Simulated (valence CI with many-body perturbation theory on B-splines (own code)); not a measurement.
# Level structure of No XCVIII

Method: relativistic CI+MBPT: three valence electrons over a frozen Dirac-Fock core [He], radial functions for each j: 11 s, 11 p, 10 d, 8 f, 5 g, 2 h, with the one-electron correlation potential Σ1, the two-electron term Σ2, the three-electron term Σ3, Breit, model QED; selected CI, second order for the rest, scaled by the run's own slope (own B-spline code, finite nucleus).

The last digits are not significant, and no measured levels were compared; by estimate large intervals hold to a few tenths of a per cent, small ones and those within an open d or f shell to about a per cent.

Levels 91 to 135 of 195, with energies above the lowest level, (2s^2 2p1/2) J=1/2. "Leading %" is the weight of the configuration and term that name the level; weights of strongly mixed levels are sums over their largest components and can fall short. In the jj column 3d3/2^4 stands for four electrons in 3d with j = 3/2. Lifetimes count E1, E2, E3, M1 and M2 decay at the calculated energies, and are blank where another channel may lead or the interval is too uncertain; long ones can be off by a factor of two.

| No. | Configuration | Term | J | E (eV) | Leading % | Lifetime | g | Leading jj |
| --- | --- | --- | --- | --- | --- | --- | --- | --- |
| 91 | 2s 2p 4d | 2F° | 5/2 | 33199 | 32 | 385 as | 1.133 | 2s 2p1/2 4d5/2 (91 %) |
| 92 | 2s 2p 4d | 2P° | 3/2 | 33201 | 34 | 368 as | 1.173 | 2s 2p1/2 4d5/2 (86 %) |
| 93 | 2s 2p 4f | 2G | 7/2 | 33206 | 42 | 760 as | 0.952 | 2s 2p1/2 4f5/2 (100 %) |
| 94 | 2s 2p 3d | 4D° | 3/2 | 33208 | 37 | 132 as | 1.259 | 2s 2p3/2 3d3/2 (86 %) |
| 95 | 2s 2p 4f | 4G | 5/2 | 33209 | 32 | 721 as | 0.879 | 2s 2p1/2 4f5/2 (100 %) |
| 96 | 2s 2p 4f | 4F | 3/2 | 33210 | 45 | 707 as | 0.684 | 2s 2p1/2 4f5/2 (100 %) |
| 97 | 2s 2p 3d | 2F° | 7/2 | 33214 | 33 | 114 as | 1.164 | 2s 2p3/2 3d3/2 (68 %) |
| 98 | 2s 2p 3d | 4P° | 1/2 | 33220 | 81 | 143 as | 2.045 | 2s 2p3/2 3d3/2 (100 %) |
| 99 | 2s 2p 3p | 2D | 5/2 | 33247 | 70 | 803 as | 1.235 | 2s 2p3/2 3p3/2 (99 %) |
| 100 | 2s 2p 4f | 4F | 7/2 | 33258 | 25 | 766 as | 1.136 | 2s 2p1/2 4f7/2 (100 %) |
| 101 | 2s 2p 3p | 2P | 3/2 | 33278 | 56 | 887 as | 1.205 | 2s 2p3/2 3p3/2 (100 %) |
| 102 | 2s 2p 3p | 2S | 1/2 | 33285 | 58 | 2.25 fs | 1.695 | 2s 2p3/2 3p3/2 (100 %) |
| 103 | 2s 2p 4f | 2G | 9/2 | 33298 | 43 | 770 as | 1.150 | 2s 2p1/2 4f7/2 (100 %) |
| 104 | 2s 2p 4f | 2F | 7/2 | 33300 | 31 | 764 as | 1.125 | 2s 2p1/2 4f7/2 (100 %) |
| 105 | 2s 2p 4f | 2D | 5/2 | 33302 | 41 | 760 as | 1.098 | 2s 2p1/2 4f7/2 (100 %) |
| 106 | 2s 2p 3d | 2D° | 3/2 | 33342 | 61 | 125 as | 0.875 | 2s 2p3/2 3d3/2 (99 %) |
| 107 | 2s 2p 3d | 2F° | 5/2 | 33348 | 67 | 129 as | 0.901 | 2s 2p3/2 3d3/2 (99 %) |
| 108 | 2s 2p 3d | 2P° | 1/2 | 33363 | 72 | 124 as | 0.593 | 2s 2p3/2 3d3/2 (100 %) |
| 109 | 2p2 4p | 2P° | 3/2 | 33466 | 37 | 1.19 fs | 1.316 | 2p1/2^2 4p3/2 (98 %) |
| 110 | 2p2 4d | 2D | 3/2 | 33490 | 44 | 1.08 fs | 0.781 | 2p1/2^2 4d3/2 (98 %) |
| 111 | 2p2 3p | 4D° | 5/2 | 33564 | 51 | 643 as | 1.383 | 2p1/2 2p3/2 3p3/2 (100 %) |
| 112 | 2p2 3p | 2P° | 1/2 | 33568 | 38 | 659 as | 1.530 | 2p1/2 2p3/2 3p3/2 (99 %) |
| 113 | 2p2 3p | 2D° | 3/2 | 33571 | 51 | 694 as | 1.056 | 2p1/2 2p3/2 3p3/2 (98 %) |
| 114 | 2p2 3p | 2F° | 7/2 | 33572 | 65 | 691 as | 1.179 | 2p1/2 2p3/2 3p3/2 (99 %) |
| 115 | 2p2 3p | 4S° | 3/2 | 33616 | 35 | 635 as | 1.409 | 2p1/2 2p3/2 3p3/2 (99 %) |
| 116 | 2p2 3p | 2D° | 5/2 | 33620 | 65 | 594 as | 1.142 | 2p1/2 2p3/2 3p3/2 (95 %) |
| 117 | 2s 2p 3d | 4F° | 9/2 | 33630 | 100 | 223 fs | 1.281 | 2s 2p3/2 3d5/2 (100 %) |
| 118 | 2p2 3d | 4F | 5/2 | 33650 | 49 | 910 as | 0.923 | 2p1/2 2p3/2 3d3/2 (99 %) |
| 119 | 2p2 3d | 4F | 3/2 | 33653 | 43 | 360 as | 0.906 | 2p1/2 2p3/2 3d3/2 (100 %) |
| 120 | 2p2 3p | 2P° | 1/2 | 33663 | 84 | 595 as | 0.567 | 2p1/2 2p3/2 3p3/2 (96 %) |
| 121 | 2p2 3d | 2G | 7/2 | 33665 | 58 | 1.33 fs | 0.955 | 2p1/2 2p3/2 3d3/2 (100 %) |
| 122 | 2p2 3d | 4D | 1/2 | 33667 | 76 | 517 as | 0.309 | 2p1/2 2p3/2 3d3/2 (100 %) |
| 123 | 2s 2p 3d | 2D° | 5/2 | 33671 | 40 | 193 as | 1.278 | 2s 2p3/2 3d5/2 (95 %) |
| 124 | 2p2 3d | 2F | 5/2 | 33674 | 20 | 403 as | 1.118 | 2p1/2 2p3/2 3d3/2 (59 %) |
| 125 | 2s 2p 3d | 4D° | 7/2 | 33674 | 56 | 123 as | 1.262 | 2s 2p3/2 3d5/2 (99 %) |
| 126 | 2s 2p 3d | 2D° | 3/2 | 33690 | 39 | 191 as | 1.166 | 2s 2p3/2 3d5/2 (98 %) |
| 127 | 2p2 3d | 2D | 3/2 | 33691 | 48 | 114 as | 1.060 | 2p1/2 2p3/2 3d3/2 (100 %) |
| 128 | 2p2 4f | 2F° | 5/2 | 33699 | 43 | 726 as | 0.840 | 2p1/2^2 4f5/2 (98 %) |
| 129 | 2p2 4d | 2D | 5/2 | 33704 | 19 | 109 as | 1.148 | 2p1/2^2 4d5/2 (58 %) |
| 130 | 2p2 3d | 2P | 1/2 | 33709 | 40 | 112 as | 1.429 | 2p1/2 2p3/2 3d3/2 (100 %) |
| 131 | 2s 2p 3d | 2P° | 1/2 | 33721 | 77 | 156 as | 0.813 | 2s 2p3/2 3d5/2 (95 %) |
| 132 | 2p2 4f | 2F° | 7/2 | 33788 | 25 | 687 as | 1.133 | 2p1/2^2 4f7/2 (77 %) |
| 133 | 2s 2p 3d | 2F° | 7/2 | 33796 | 53 | 486 as | 1.147 | 2s 2p3/2 3d5/2 (78 %) |
| 134 | 2s 2p 3d | 2D° | 5/2 | 33817 | 62 | 111 as | 1.132 | 2s 2p3/2 3d5/2 (100 %) |
| 135 | 2s 2p 3d | 2P° | 3/2 | 33823 | 69 | 160 as | 1.239 | 2s 2p3/2 3d5/2 (100 %) |

Run time: the run behind this took 98 s of wall time on one thread of Arm Neoverse V1. The host was shared with other jobs, which can slow a run.
